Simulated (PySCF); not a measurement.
Ga2(mu-H)2(H)4 (Ga2H6), SMILES [GaH3].[GaH3] (of the two monomers; the molecule is their bridged dimer), neutral, multiplicity 1. Atoms are numbered in the order given.

```xyz
8

Ga     0.0000     0.0000     1.2881
Ga     0.0000     0.0000    -1.2881
H      1.1761     0.0000     0.0000
H      0.0000     1.4049     1.9381
H      0.0000    -1.4049     1.9381
H     -1.1761     0.0000     0.0000
H      0.0000     1.4049    -1.9381
H      0.0000    -1.4049    -1.9381
```

Geometry optimised at r2SCAN-D4/def2-TZVP. The isomer is the one that the SMILES or the coordinates give; other isomers of the formula were not compared.

Calculation: r2SCAN/def2-TZVPD in PySCF.

Mulliken values depend strongly on the basis, most of all with diffuse functions as here. ESP charges are fitted to the potential on shells at 1.4 to 2.0 van der Waals radii. Atomic charges (e):

```csv
atom,IAO,meta-Löwdin,ESP fit,Mulliken
Ga1,0.35,0.15,?,0.49
Ga2,0.35,0.15,?,0.49
H3,-0.12,-0.05,?,-0.16
H4,-0.11,-0.05,?,-0.17
H5,-0.11,-0.05,?,-0.17
H6,-0.12,-0.05,?,-0.16
H7,-0.11,-0.05,?,-0.17
H8,-0.11,-0.05,?,-0.17
```

Q: Some entries are withheld; supply them. (The exact figures need the calculation; the answer reports its results.)

A: 
- Ga1, ESP fit: 0.36
- Ga2, ESP fit: 0.36
- H3, ESP fit: -0.08
- H4, ESP fit: -0.14
- H5, ESP fit: -0.14
- H6, ESP fit: -0.08
- H7, ESP fit: -0.14
- H8, ESP fit: -0.14
